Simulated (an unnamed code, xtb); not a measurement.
## C4H3F3N2: 7 structures ranked

7 gas-phase structures of C4H3F3N2, from a drawn sample of its isomers (lower ones may exist). Each was relaxed with GFN2-xTB; where two conformers were screened, the lower at r2SCAN-D4/def2-SVP//GFN2-xTB is listed:

A. `FC(F)(F)c1cnc[nH]1`, a singlet
B. `FC(F)(F)c1ccn[nH]1`, a singlet
C. `FC(F)(F)c1cn[nH]c1`, a singlet
D. `Fc1[nH]ncc1C(F)F`, a singlet
E. `FC(F)(F)c1ncc[nH]1`, a singlet
F. `FC(F)(F)C1=NCC=N1`, a singlet
G. `FCc1c(F)n[nH]c1F`, a singlet

Q: Make a reasoned guess at their ranking by r2SCAN-D4/def2-SVP//GFN2-xTB single-point energy.

A: Calculated order at r2SCAN-D4/def2-SVP//GFN2-xTB: E (0.0), A (0.8), C (40.1), B (46.6), F (98.2), D (118.9), G (146.9) kJ/mol. Less than 1 kcal/mol parts E and A, so the order within that pair means little.

Energies above the lowest of each column, in kJ/mol; the last columns are at r2SCAN-D4/def2-SVP geometries and were run for some of them only (a dash: not run or not comparable):

| structure | GFN2-xTB | HF/STO-3G | r2SCAN-D4/def2-SVP//GFN2-xTB | r2SCAN-D4/def2-SVP | CCSD(T)/def2-SVP + ΔMP2/def2-TZVPP |
| --- | --- | --- | --- | --- | --- |
| E | 6.8 | 0.8 | 0.0 | 2.2 | 3.8 |
| A | 0.0 | 0.0 | 0.8 | 0.0 | 0.0 |
| C | 40.1 | 26.4 | 40.1 | 42.0 | 41.6 |
| B | 52.5 | 33.8 | 46.6 | 48.1 | 49.6 |
| F | 99.9 | 50.3 | 98.2 | – | – |
| D | 67.5 | 63.0 | 118.9 | – | – |
| G | 74.6 | 67.9 | 146.9 | – | – |

Every level run on A puts it lowest or level with the lowest. CCSD(T)/def2-SVP + ΔMP2/def2-TZVPP orders those it was run on as A (0.0), E (3.8), C (41.6), B (49.6) kJ/mol. Less than 1 kcal/mol parts A and E, so the order within that pair means little. Flexible structures stand in one conformer each, not always the lowest. Frequencies (GFN2-xTB) were run for A, B, C, E alone. ΔMP2 is the change of the MP2 energy from the smaller to the larger basis.

Over these structures GFN2-xTB departs from r2SCAN-D4/def2-SVP//GFN2-xTB by 26.4 kJ/mol on average once a common shift is removed. The r2SCAN-D4/def2-SVP//GFN2-xTB energy: about 3.3 s on a shared host (unnamed code, xtb 6.7.1).

Hardware used for the timed runs behind this: 4 threads of Arm Neoverse N1. The machines were shared with other jobs. The unnamed code was a development build.
